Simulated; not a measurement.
The numbers below are computed, except where a source is named.
Fm LXV, configuration [Kr] (the NIST ground configuration). Level of theory: Dirac Kohn-Sham, exchange-only PBE, spin-unpolarised, spherical densities, finite nucleus; Fermi nuclear charge, rms radius 5.89 fm (estimated from 0.836 A^(1/3) + 0.57 fm) (a radial shooting solver on a logarithmic mesh with Libxc functionals).

Normalised radial functions P(r) = r R(r) (large component), r in bohr:

| r | 3p1/2 | 3d3/2 |
|---|---|---|
| 0.0007122 | 0.1232 | 0.0002 |
| 0.0009054 | 0.1508 | 0.0004 |
| 0.001151 | 0.1849 | 0.0006 |
| 0.001452 | 0.2261 | 0.0010 |
| 0.001845 | 0.2796 | 0.0017 |
| 0.002346 | 0.3474 | 0.0029 |
| 0.002958 | 0.4305 | 0.0049 |
| 0.003761 | 0.5391 | 0.0084 |
| 0.004743 | 0.6709 | 0.0142 |
| 0.006029 | 0.8391 | 0.0246 |
| 0.007665 | 1.0414 | 0.0428 |
| 0.009666 | 1.2653 | 0.0729 |
| 0.01229 | 1.5102 | 0.1259 |
| 0.0155 | 1.7267 | 0.2109 |
| 0.0197 | 1.8692 | 0.3530 |
| 0.02504 | 1.8385 | 0.5750 |
| 0.03158 | 1.5416 | 0.8897 |
| 0.04015 | 0.8709 | 1.3320 |
| 0.05104 | -0.1716 | 1.8730 |
| 0.06437 | -1.3828 | 2.4147 |
| 0.08183 | -2.5110 | 2.8474 |
| 0.1032 | -3.0891 | 2.9677 |
| 0.1312 | -2.9128 | 2.6603 |
| 0.1668 | -2.0918 | 1.9665 |
| 0.2103 | -1.1379 | 1.1681 |
| 0.2674 | -0.4252 | 0.5065 |
| 0.3399 | -0.1020 | 0.1497 |
| 0.4286 | -0.0152 | 0.0291 |
| 0.5449 | -0.0011 | 0.0029 |
| 0.6872 | 0.0000 | 0.0002 |
| 0.8736 | 0.0000 | 0.0000 |

3p1/2: eigenvalue -10490.7 eV, 1 radial node at r = 0.0493 bohr, <r> = 0.119 bohr, 90 % of the charge inside 0.181 bohr. 3d3/2: eigenvalue -8482.3 eV, 0 radial nodes, <r> = 0.118 bohr, 90 % of the charge inside 0.183 bohr.

The run behind this took 0.09 s on one thread (processor not recorded).
